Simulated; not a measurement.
The numbers below are computed, except where a source is named.
Polarisability of neutral hassium, [Rn] 5f14 6d6 7s2, at imaginary frequency. Level of theory: non-relativistic Kohn-Sham, LB94 model potential, spin-polarised, spherical densities, point nucleus; open shells are filled with parallel spins first (spin-orbit coupling, left out, can overturn this in heavy ions); relativity is left out, which matters for an element this heavy (a radial shooting solver on a logarithmic mesh with Libxc functionals). Response by self-consistent Sternheimer equations with the Hartree and adiabatic LDA kernel.

w (hartree)  alpha1(iw) (bohr^3)
0.00266                    76.62
0.0143                     76.13
0.0360                     73.52
0.0697                     66.44
0.118                      54.29
0.186                      40.18
0.280                      27.99
0.413                      19.04
0.605                      12.78
0.892                      8.355
1.35                       5.159
2.12                       2.899
3.59                       1.420
6.94                      0.5538
17.5                      0.1286

Static values: alpha1 = 76.64 bohr^3 (11.36 angstrom^3; uncoupled 159.5). C6 = 951.1, triple-dipole C9 = 49390 atomic units. One-pole (London) frequency 4 C6 / (3 alpha1^2) = 0.216 hartree, against 0.280 for minus the highest occupied eigenvalue. Recommended static value: 36 bohr^3 (Schwerdtfeger and Nagle, 2023 table).

The calculation behind this took 3.2 s on one thread (processor not recorded).
